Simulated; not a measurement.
Saddle point of C6H17NZn, singlet (C₄H₁₀Zn ([CH3][CH2][Zn][CH2][CH3]) + C₂H₇N (CNC) → C₄H₁₁NZn ([CH3][CH2][Zn][N]([CH3])[CH3]) + C₂H₆ (CC); bonds formed: C2–H6; dative contacts that become bonds: Zn1–N7; bonds broken: Zn1–C2, H6–N7), PBE0-D4/def2-TZVP structure:

```json
{"atom": "Zn1", "x (Å)": "-0.2017", "y (Å)": "-0.3090", "z (Å)": "0.6616"}
{"atom": "C2", "x (Å)": "0.2917", "y (Å)": "1.5180", "z (Å)": "-0.6432"}
{"atom": "C3", "x (Å)": "-0.7400", "y (Å)": "1.6292", "z (Å)": "-1.7628"}
{"atom": "C4", "x (Å)": "-1.6658", "y (Å)": "-0.4242", "z (Å)": "1.9627"}
{"atom": "C5", "x (Å)": "-2.3730", "y (Å)": "0.9027", "z (Å)": "2.2250"}
{"atom": "H6", "x (Å)": "0.9476", "y (Å)": "0.2320", "z (Å)": "-0.7088"}
{"atom": "N7", "x (Å)": "1.3109", "y (Å)": "-1.0057", "z (Å)": "-0.4749"}
{"atom": "C8", "x (Å)": "2.6193", "y (Å)": "-1.1049", "z (Å)": "0.1247"}
{"atom": "C9", "x (Å)": "1.0694", "y (Å)": "-2.0181", "z (Å)": "-1.4746"}
{"atom": "H10", "x (Å)": "1.2242", "y (Å)": "2.0203", "z (Å)": "-0.9296"}
{"atom": "H11", "x (Å)": "-0.0472", "y (Å)": "2.0863", "z (Å)": "0.2366"}
{"atom": "H12", "x (Å)": "-0.4173", "y (Å)": "1.0824", "z (Å)": "-2.6540"}
{"atom": "H13", "x (Å)": "-1.7080", "y (Å)": "1.2065", "z (Å)": "-1.4700"}
{"atom": "H14", "x (Å)": "-0.9318", "y (Å)": "2.6621", "z (Å)": "-2.0738"}
{"atom": "H15", "x (Å)": "-2.3797", "y (Å)": "-1.1696", "z (Å)": "1.5967"}
{"atom": "H16", "x (Å)": "-1.2651", "y (Å)": "-0.8345", "z (Å)": "2.8958"}
{"atom": "H17", "x (Å)": "-3.1921", "y (Å)": "0.7962", "z (Å)": "2.9454"}
{"atom": "H18", "x (Å)": "-2.8025", "y (Å)": "1.3243", "z (Å)": "1.3120"}
{"atom": "H19", "x (Å)": "-1.6899", "y (Å)": "1.6554", "z (Å)": "2.6281"}
{"atom": "H20", "x (Å)": "2.8015", "y (Å)": "-0.2375", "z (Å)": "0.7689"}
{"atom": "H21", "x (Å)": "2.7380", "y (Å)": "-2.0072", "z (Å)": "0.7408"}
{"atom": "H22", "x (Å)": "3.4101", "y (Å)": "-1.1225", "z (Å)": "-0.6389"}
{"atom": "H23", "x (Å)": "0.1131", "y (Å)": "-1.8365", "z (Å)": "-1.9741"}
{"atom": "H24", "x (Å)": "1.8539", "y (Å)": "-2.0147", "z (Å)": "-2.2449"}
{"atom": "H25", "x (Å)": "1.0344", "y (Å)": "-3.0309", "z (Å)": "-1.0483"}
```

Energies are electronic, without zero-point energy. Barriers and step energies count from the start structure reached by relaxing down the imaginary mode; all methods use the PBE0-D4 structures, on which another method's saddle can fall below an end. Basis: def2-TZVPP, with def2-QZVPP for the basis limit; cores frozen in the correlated methods. The 3s and 3p shells of Cu and Zn are frozen; filled d shells are correlated. B3LYP uses VWN-RPA correlation. Extrapolation: Hartree–Fock as exp(−7.88 √X), correlation as X^−2.97.

```csv
method,barrier (eV),step energy (eV)
SPW92,1.157,-0.018
PBE-D4,1.324,-0.106
BLYP-D4,1.451,-0.167
r2SCAN-D4,?,-0.082
B97M-V,?,-0.147
PBE0-D4,?,-0.056
B3LYP-D4,1.545,-0.126
r2SCAN0-D4,1.503,-0.043
BHLYP-D4,1.700,-0.082
CAM-B3LYP-D4,1.601,-0.109
wB97X-V,1.614,-0.065
wB97M-V,1.612,-0.031
B2PLYP,1.566,-0.134
PBE-QIDH,1.529,-0.042
RPA on PBE,1.583,-0.057
HF,1.996,-0.132
MP2,1.526,-0.088
CCSD,1.667,-0.058
CCSD(T),1.581,-0.048
```

(1) Fill in the withheld barriers. (An estimate is asked for; the value comes from the calculation.)

No T1 diagnostic of these runs exceeds 0.013.

Answers

(1) By the calculation: PBE0-D4 1.450; B97M-V 1.556; r2SCAN-D4 1.409 eV. Each is the energy of the saddle less that of the start structure, by the same method.

For comparison, the barrier by CCSD(T) at an estimated basis limit (MP2 extrapolated from triple and quadruple zeta, plus CCSD(T) − MP2 in triple zeta) is 1.583 eV.

The step is the kind of exchange with an N–H group that builds nitride films in atomic layer and chemical vapour deposition.

Labels in which every atom is bracketed show which atoms are joined, not bond orders.

For scale, one of the runs: CCSD(T)/def2-TZVPP, 519 basis functions, launched by `dft run in.yaml --threads 11 --pin off --events-out ev --progress --plain --max-ram 174080MiB --backend cuda --devices 0, --max-vram 75GiB`. The run took 34 s on 11 CPU threads of an AMD EPYC 7R13 and one NVIDIA H100 (shared host), with 1.5 GiB of host memory at its peak.
